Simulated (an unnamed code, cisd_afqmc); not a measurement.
Species: SiH3Cl, charge 0, singlet. SiH3Cl (chlorosilane, SMILES [SiH3]Cl).
B3LYP-D3(BJ)/def2-TZVP minimum from the unnamed code:
```
Si
H 1 1.4758
H 1 1.4758 2 110.45
H 1 1.4758 2 110.45 3 122.47
Cl 1 2.0663 2 108.48 4 118.76
```
Charge 0, spin multiplicity 1.

Atomisation energy term by term, kcal/mol (programs: unnamed code, cisd_afqmc). Radicals and triplets start from unrestricted determinants; spin-orbit coupling is neglected. Correlated methods leave the cores frozen. Rows without X2C or -DK are non-relativistic. AFQMC/CISD: phaseless, guided by CISD from CCSD amplitudes; bars are statistical, one sigma. Outlying blocks are dropped, and bars are widened where a walk drifts. Over all cases where full CI ran beside it in this data, AFQMC minus full CI had a median of +0.1 mEh and passed +0.4 mEh in a tenth of the cases. CBS(X,Y): correlation extrapolated as X^-3, Hartree-Fock from the larger set (Q,5: extrapolated as (X+1)exp(-9√X)). A bracket is a step between two methods taken in the basis named. 'core' is core correlation in cc-pwCVTZ (1s frozen past Ne), 'X2C' scalar relativity in cc-pVTZ-DK, both at CCSD(T). Where a partner has so few electrons that a lower coupled-cluster level is exact, that level stands in.

```
term                                                basis  kcal/mol
-----------------------  --------------------------------  --------
Hartree-Fock                 CBS(cc-pV(Q+d)Z,cc-pV(5+d)Z)    265.22
CCSD correlation             CBS(cc-pV(Q+d)Z,cc-pV(5+d)Z)     72.17
(T)                          CBS(cc-pV(Q+d)Z,cc-pV(5+d)Z)      3.34
CCSDT(Q) - CCSD(T)                            cc-pV(T+d)Z     -0.08
core correlation                                cc-pwCVTZ     -0.15
scalar relativity                         X2C, cc-pVTZ-DK     -0.92
minus zero-point energy  B3LYP-D3(BJ)/def2-TZVP, harmonic    -16.46
sum: D0                                                       323.1
```

The step beyond CCSD(T) by other levels: AFQMC/CISD in cc-pV(D+d)Z 0.41 ± 0.34; CCSDT(Q) in cc-pV(D+d)Z 0.17; AFQMC/CISD in cc-pV(T+d)Z 0.17 ± 0.17 kcal/mol.
